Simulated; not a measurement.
Species: Bh4+. Configuration: [Rn] 5f14 6d3. All-electron calculation, scalar-relativistic Kohn-Sham, SCAN, spin-polarised, spherical densities, finite nucleus; open shells are filled with parallel spins first (spin-orbit coupling, left out, can overturn this in heavy ions); meta-GGA in the generalised Kohn-Sham scheme; Fermi nuclear charge, rms radius 5.97 fm (estimated from 0.836 A^(1/3) + 0.57 fm). Program: a radial shooting solver on a logarithmic mesh with Libxc functionals.

Local quantities along the radius. ELF = 1/(1 + alpha^2) is the electron localisation function; alpha = (tau - tau_W)/tau_unif compares the Pauli kinetic energy density with that of the uniform gas (summed over spins); r v_xc is r times the local exchange-correlation potential of spin up (hartree bohr, multiplicative part alone); s = |grad rho|/(2 (3 pi^2)^(1/3) rho^(4/3)) is the reduced gradient; -r V(r) is the screened charge that the Kohn-Sham potential of spin up presents (atomic units). tau is taken from the large components.

r (bohr),ELF,alpha,r v_xc,s,-r V(r)
0.0007372,1.000,0.01510,-0.1900,1.098,106.5
0.0009912,1.000,0.01849,-0.2216,0.9614,106.2
0.001343,0.999,0.02367,-0.2615,0.8551,105.9
0.001806,0.999,0.03161,-0.3077,0.7821,105.5
0.002448,0.998,0.04533,-0.3626,0.7358,105.0
0.003291,0.995,0.06971,-0.4224,0.7174,104.3
0.004424,0.986,0.1181,-0.4884,0.7243,103.4
0.005996,0.951,0.2280,-0.5706,0.7536,102.3
0.008062,0.815,0.4765,-0.7098,0.7822,100.9
0.01093,0.505,0.9892,-0.5138,0.7353,98.69
0.01469,0.335,1.409,-0.6537,0.5267,96.37
0.01975,0.460,1.083,-0.6093,0.3133,93.24
0.02677,0.704,0.6489,-0.9976,0.3044,89.70
0.03599,0.734,0.6023,-1.147,0.4154,85.25
0.04877,0.474,1.053,-0.8958,0.4712,79.44
0.06557,0.371,1.301,-1.069,0.2606,73.28
0.08816,0.647,0.7389,-1.544,0.2229,66.45
0.1195,0.617,0.7878,-1.256,0.4015,58.01
0.1606,0.331,1.422,-1.406,0.2961,49.80
0.2177,0.634,0.7602,-1.914,0.1886,41.34
0.2927,0.641,0.7477,-1.694,0.4463,32.95
0.3935,0.289,1.570,-1.439,0.4118,25.50
0.5333,0.611,0.7979,-1.884,0.2303,19.07
0.717,0.573,0.8640,-1.222,0.4270,12.91
0.9718,0.456,1.092,-1.350,0.4987,9.160
1.307,0.542,0.9202,-1.371,0.6275,6.912
1.757,0.463,1.077,-1.107,1.002,5.563
2.381,0.215,1.909,-0.7199,1.831,4.805
3.201,0.039,4.934,-0.4449,4.070,4.454
4.338,0.002,25.21,-0.2001,13.29,4.200
5.832,0.000,318.2,-0.04287,66.43,4.043

On this mesh the ELF has minima near r = 0.015, 0.056, 0.16, 0.39, 0.97 bohr, which separate the shells, and maxima near 0.031 (0.75), 0.10 (0.70), 0.25 (0.71), 0.62 (0.65), 1.3 (0.54).

Run time: the calculation behind this needed 0.42 s on one thread (processor not recorded).
